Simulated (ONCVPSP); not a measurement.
**Logarithmic derivatives: vanadium, ONCV**

```
Element                 : V
Generator               : ONCVPSP 4.0.1
Type                    : optimised norm-conserving Vanderbilt (ONCV)
Functional              : PBE
Relativity              : scalar-relativistic
Frozen core             : [Ar]
Valence charge          : 5
Reference configuration : 3d3 4s1.75 4p0.25
Partial waves           : 4s: rc 3.05 bohr, ncon 4, nbas 8, qcut 2.3 1/bohr, 2 projectors, debl 0.5 Ha; 4p: rc 2.65 bohr, ncon 3, nbas 8, qcut 2.5 1/bohr, 1 projector; 3d: rc 1.15 bohr, ncon 4, nbas 7, qcut 7.4 1/bohr, 2 projectors, debl 3.2 Ha; f scattering state at 0.13 Ha: rc 3.30 bohr, ncon 4, nbas 8, qcut 2.9 1/bohr, 2 projectors, debl 1.4 Ha
Local potential         : polynomial inside 0.75 bohr (lpopt 5, dvloc0 1 Ha)
Core correction         : none
```

The phase is arctan(r·R′/R) of the radial function R(r), unwrapped; energies in Ha, scanned from -2 to 5 Ha. A pole is an energy at which the radial function vanishes at the test radius. The pseudo phase is shifted by a multiple of π to meet the all-electron one at the reference energy, and phase errors are pseudo minus all-electron; the curves can meet again beyond the range given. Levels narrower than the energy grid can be missing from the lists of poles.

Question: For each channel, where are the poles, and over which energies does the pseudopotential scatter like the atom?

Answer:

```
channel  radius (bohr)  reference energy (Ha)  poles, all-electron     poles, pseudo  unbroken range about the reference energy with phases within 0.05 rad  phase error 1 Ha above the reference energy (rad)
      s           3.10                  -0.18           0.42, 3.27  0.42, 2.18, 4.03                                                              below 1.3                                             -0.001
      p           2.69                  -0.06          -1.62, 1.34        1.08, 3.79                                                            -1.4 to 1.0                                             -0.048
      d           1.17                  -0.20                 2.07              2.07                                                        the whole range                                             -0.000
      f           3.35                   0.13           1.39, 3.38        1.39, 4.05                                                              below 2.0                                             +0.001
```

Note: ghosts flagged at negative energy: s at -201.8 eV, p at -69.7 eV, f at -173.8 eV; GHOST(+) flagged for s at 58.0 eV. A true bound ghost makes a file unfit for plane-wave use.

Phases in the p channel:

```
E (Ha)  all-electron  pseudo
 -1.98         1.299  -1.813
 -1.80         1.246  -1.830
 -1.62        -1.549  -1.850
 -1.44        -1.823  -1.875
 -1.26        -1.875  -1.905
 -1.08        -1.923  -1.945
 -0.90        -1.981  -2.000
 -0.72        -2.062  -2.078
 -0.54        -2.187  -2.201
 -0.36        -2.406  -2.416
 -0.18        -2.818  -2.821
  0.00        -3.457  -3.458
  0.18        -3.985  -3.996
  0.36        -4.272  -4.293
  0.54        -4.432  -4.459
  0.72        -4.530  -4.566
  0.90        -4.599  -4.645
  1.08        -4.651  -4.712
  1.26        -4.694  -4.778
  1.44        -4.732  -4.857
  1.62        -4.769  -4.975
  1.80        -4.808  -5.221
  1.98        -4.851  -5.989
  2.16        -4.906  -7.090
  2.34        -4.983  -7.459
  2.52        -5.110  -7.602
  2.70        -5.364  -7.678
  2.88        -5.979  -7.727
  3.06        -6.871  -7.763
  3.24        -7.313  -7.790
  3.42        -7.502  -7.813
  3.60        -7.602  -7.834
  3.78        -7.664  -7.853
  3.96        -7.707  -7.870
  4.14        -7.739  -7.888
  4.32        -7.764  -7.907
  4.50        -7.785  -7.927
  4.68        -7.802  -7.951
  4.86        -7.818  -7.979
```

Timing: the ONCVPSP run behind this took 3.1 s of wall time on one thread (processor not recorded).
